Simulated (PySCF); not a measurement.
Isomers of C5H7F3O, mass 140.045 u with the commonest isotopes. Computed with PySCF 2.14.0, PBE0-D3(BJ)/def2-SVP geometry optimisation, gas phase. One conformer each, none proved a minimum here; rigid rotors.

Question: Order these by dipole moment, largest first.
A. `[F:1][CH:2]([F:3])[C@@H:4]1[CH2:5][O:6][C@@H:7]([F:8])[CH2:9]1` with F1–C2–C4–C5 60°, C2–C4–C5–O6 -140°, C4–C5–O6–C7 -7°, C5–O6–C7–F8 -88°, O6–C7–C9–C4 -38°
B. `[F:1][C:2]([F:3])([F:4])[C@@H:5]1[CH2:6][CH2:7][O:8][CH2:9]1` with C2–C5–C6–C7 -105°, C5–C6–C7–O8 -35°, C6–C7–O8–C9 42°, C7–O8–C9–C5 -31°
C. `[CH3:1][CH2:2][C@H:3]([CH:4]=[O:5])[C:6]([F:7])([F:8])[F:9]` with C1–C2–C3–C4 -72°, C2–C3–C4–O5 3°

Answer: A (2.00 D), C (1.79 D), B (1.43 D).

Question: Order these by rotational constant C, largest first.
A. `[F:1][CH:2]([F:3])[C@@H:4]1[CH2:5][O:6][C@@H:7]([F:8])[CH2:9]1` with F1–C2–C4–C5 60°, C2–C4–C5–O6 -140°, C4–C5–O6–C7 -7°, C5–O6–C7–F8 -88°, O6–C7–C9–C4 -38°
B. `[CH3:1][CH2:2][C@H:3]([CH:4]=[O:5])[C:6]([F:7])([F:8])[F:9]` with C1–C2–C3–C4 -72°, C2–C3–C4–O5 3°
C. `[F:1][C:2]([F:3])([F:4])[C@@H:5]1[CH2:6][CH2:7][O:8][CH2:9]1` with C2–C5–C6–C7 -105°, C5–C6–C7–O8 -35°, C6–C7–O8–C9 42°, C7–O8–C9–C5 -31°

Answer: C (1108 MHz), B (984.0 MHz), A (946.7 MHz).

Question: Order these by radius of gyration √(Σ m r²/M), smallest first.
A. `[CH3:1][CH2:2][C@H:3]([CH:4]=[O:5])[C:6]([F:7])([F:8])[F:9]` with C1–C2–C3–C4 -72°, C2–C3–C4–O5 3°
B. `[F:1][C:2]([F:3])([F:4])[C@@H:5]1[CH2:6][CH2:7][O:8][CH2:9]1` with C2–C5–C6–C7 -105°, C5–C6–C7–O8 -35°, C6–C7–O8–C9 42°, C7–O8–C9–C5 -31°
C. `[F:1][CH:2]([F:3])[C@@H:4]1[CH2:5][O:6][C@@H:7]([F:8])[CH2:9]1` with F1–C2–C4–C5 60°, C2–C4–C5–O6 -140°, C4–C5–O6–C7 -7°, C5–O6–C7–F8 -88°, O6–C7–C9–C4 -38°

Answer: B (1.918 Å), A (2.016 Å), C (2.070 Å).

```tsv
SMILES	point group	Ia (u·Å²)	Ib (u·Å²)	Ic (u·Å²)	κ	μa (D)	μb (D)	μc (D)
CC[C@H](C=O)C(F)(F)F	C1	219.94	405.32	513.62	-0.60	0.21	1.04	1.44
FC(F)[C@@H]1CO[C@@H](F)C1	C1	145.02	521.77	533.83	-0.98	0.53	1.73	0.86
FC(F)(F)[C@@H]1CCOC1	C1	165.53	408.77	456.11	-0.87	0.67	0.81	0.97
```

Time and hardware: 3 timed runs behind this (PBE0-D3(BJ)/def2-SVP geometry optimisation; inputs of 16 atoms) took 94 s to 2.5 min of wall time each, on one thread of Arm Neoverse V1. The hosts were shared with other jobs, which can slow a run.
